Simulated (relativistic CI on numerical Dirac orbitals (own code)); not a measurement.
**Rn IV: what numerical and physical settings do to a radial Dirac CI calculation**

Reference input:

```
atom Rn  Z=86  charge=3  electrons=83
nucleus A=222  rms_radius_fm=5.6915
hamiltonian dirac-coulomb  breit=on  qed=on  c_scale=1
orbitals kli  potential=per-configuration
slater_scale 1
correlation none
mixing on
grid step=0.0125 r_max=64.9
scf mixing=0.4 start=green max_iterations=150 tolerance=2e-08 node_fill=0.05
configurations
  [Xe] 4f14 5d10 6s2 6p3
end
```

Computed lowest total energy -23550.03140 Ha, first excitation 30389.5 cm⁻¹, 12 SCF steps. Runs with settings changed; * marks those that are bad on purpose:

| Changed | Outcome | Lowest level | ΔE (Ha) | First excitation (cm⁻¹) | SCF steps | Message |
| --- | --- | --- | --- | --- | --- | --- |
| SCF mixing 0.9 | converged | 6p³ ⁴S°3/2 | 8.11e-10 | 30389.5 | 11 |  |
| end of the grid at 194.7 bohr, start potential previous, QED terms off | converged | 6p³ ⁴S°3/2 | -20.4 | 30377.8 | 12 |  |
| SCF mixing 0.2, SCF tolerance 0.0001, iteration limit 30 | converged | 6p³ ⁴S°3/2 | 1.41e-07 | 30389.6 | 10 |  |
| end of the grid at 97.35 bohr | converged | 6p³ ⁴S°3/2 | 1.46e-11 | 30389.5 | 12 |  |
| node fill of the KLI weights 50 * | converged | 6p³ ⁴S°3/2 | 1.6 | 38032.3 | 13 |  |
| SCF tolerance 0.3 * | converged | 6p³ ⁴S°3/2 | 0.609 | 31424.4 | 3 |  |

With so few configurations and no correlation, terms lie too far apart (by 10 to 50 % near neutrality), their order can be wrong, and levels of other configurations are missing.
